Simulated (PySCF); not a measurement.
Isomers of C5H12N2Si2.

All values: PBE0/pcSseg-1 (PySCF) at GFN2-xTB geometries, gas phase, one conformer each.

Problem. Rank by the highest IAO charge on any atom, lowest value first.
A. `[CH:1]#[C:2][CH2:3][N:4]([SiH2:5][CH3:6])[SiH2:7][N:8]=[CH2:9]` with C2–C3–N4–Si5 84°, C3–N4–Si5–C6 178°, C3–N4–Si7–N8 -151°, N4–Si7–N8–C9 -140°
B. `[CH2:1]=[CH:2][CH2:3][Si@@H:4]([CH2:5][C:6]#[N:7])[SiH2:8][NH2:9]` with C1–C2–C3–Si4 -102°, C2–C3–Si4–C5 59°, C3–Si4–C5–C6 70°, C3–Si4–Si8–N9 -121°, Si4–Si8–N9–H 51° and -171°
C. `[CH3:1][SiH:2]([CH3:3])[n:4]1[cH:5][cH:6][c:7]([SiH3:8])[n:9]1` with C1–Si2–N4–C5 -49°

Solution. B (+0.621 e), A (+0.997 e), C (+1.054 e).

Problem. Rank by the lowest IAO charge on any atom, lowest value first.
A. `[CH3:1][SiH:2]([CH3:3])[n:4]1[cH:5][cH:6][c:7]([SiH3:8])[n:9]1` with C1–Si2–N4–C5 -49°
B. `[CH:1]#[C:2][SiH2:3][N:4]([CH2:5][CH3:6])[SiH2:7][N:8]=[CH2:9]` with C2–Si3–N4–C5 38°, Si3–N4–C5–C6 78°, Si3–N4–Si7–N8 168°, N4–Si7–N8–C9 -124°
C. `[CH2:1]=[CH:2][CH2:3][Si@@H:4]([CH2:5][C:6]#[N:7])[SiH2:8][NH2:9]` with C1–C2–C3–Si4 -102°, C2–C3–Si4–C5 59°, C3–Si4–C5–C6 70°, C3–Si4–Si8–N9 -121°, Si4–Si8–N9–H 51° and -171°

Solution. C (-0.840 e), B (-0.773 e), A (-0.730 e).

Problem. Rank by dipole moment, lowest first.
A. `[CH2:1]=[CH:2][CH2:3][Si@@H:4]([CH2:5][C:6]#[N:7])[SiH2:8][NH2:9]` with C1–C2–C3–Si4 -102°, C2–C3–Si4–C5 59°, C3–Si4–C5–C6 70°, C3–Si4–Si8–N9 -121°, Si4–Si8–N9–H 51° and -171°
B. `[CH:1]#[C:2][CH2:3][N:4]([SiH2:5][CH3:6])[SiH2:7][N:8]=[CH2:9]` with C2–C3–N4–Si5 84°, C3–N4–Si5–C6 178°, C3–N4–Si7–N8 -151°, N4–Si7–N8–C9 -140°
C. `[CH3:1][SiH:2]([CH3:3])[n:4]1[cH:5][cH:6][c:7]([SiH3:8])[n:9]1` with C1–Si2–N4–C5 -49°
D. `[CH:1]#[C:2][SiH2:3][N:4]([CH2:5][CH3:6])[SiH2:7][N:8]=[CH2:9]` with C2–Si3–N4–C5 38°, Si3–N4–C5–C6 78°, Si3–N4–Si7–N8 168°, N4–Si7–N8–C9 -124°

Solution. D (1.40 D), B (1.73 D), C (2.55 D), A (2.75 D).

All values together:

| SMILES | μ (D) | HOMO (eV) | LUMO (eV) | lowest IAO charge (e) | highest IAO charge (e) | lowest Hirshfeld charge (e) | highest Hirshfeld charge (e) |
| --- | --- | --- | --- | --- | --- | --- | --- |
| C=CC[Si@@H](CC#N)[SiH2]N | 2.75 | -7.25 | -0.61 | -0.840 (N) | +0.621 (Si) | -0.319 (N) | +0.296 (Si) |
| C#C[SiH2]N(CC)[SiH2]N=C | 1.40 | -6.82 | -0.91 | -0.773 (N) | +0.989 (Si) | -0.257 (N) | +0.387 (Si) |
| C#CCN([SiH2]C)[SiH2]N=C | 1.73 | -7.01 | -0.98 | -0.776 (N) | +0.997 (Si) | -0.261 (N) | +0.387 (Si) |
| C[SiH](C)n1ccc([SiH3])n1 | 2.55 | -7.22 | 0.16 | -0.730 (C) | +1.054 (Si) | -0.214 (C) | +0.431 (Si) |

Conformers: `[CH2:1]=[CH:2][CH2:3][Si@@H:4]([CH2:5][C:6]#[N:7])[SiH2:8][NH2:9]` with C1–C2–C3–Si4 -102°, C2–C3–Si4–C5 59°, C3–Si4–C5–C6 70°, C3–Si4–Si8–N9 -121°, Si4–Si8–N9–H 51° and -171°; `[CH:1]#[C:2][SiH2:3][N:4]([CH2:5][CH3:6])[SiH2:7][N:8]=[CH2:9]` with C2–Si3–N4–C5 38°, Si3–N4–C5–C6 78°, Si3–N4–Si7–N8 168°, N4–Si7–N8–C9 -124°; `[CH:1]#[C:2][CH2:3][N:4]([SiH2:5][CH3:6])[SiH2:7][N:8]=[CH2:9]` with C2–C3–N4–Si5 84°, C3–N4–Si5–C6 178°, C3–N4–Si7–N8 -151°, N4–Si7–N8–C9 -140°; `[CH3:1][SiH:2]([CH3:3])[n:4]1[cH:5][cH:6][c:7]([SiH3:8])[n:9]1` with C1–Si2–N4–C5 -49°.

Timing: 4 timed runs behind this (PBE0/pcSseg-1 NMR shielding; inputs of 21 atoms) took 40 s to 1.9 min of wall time each, on one thread of Arm Neoverse N1 or Arm Neoverse V2. The hosts were shared with other jobs, which can slow a run.
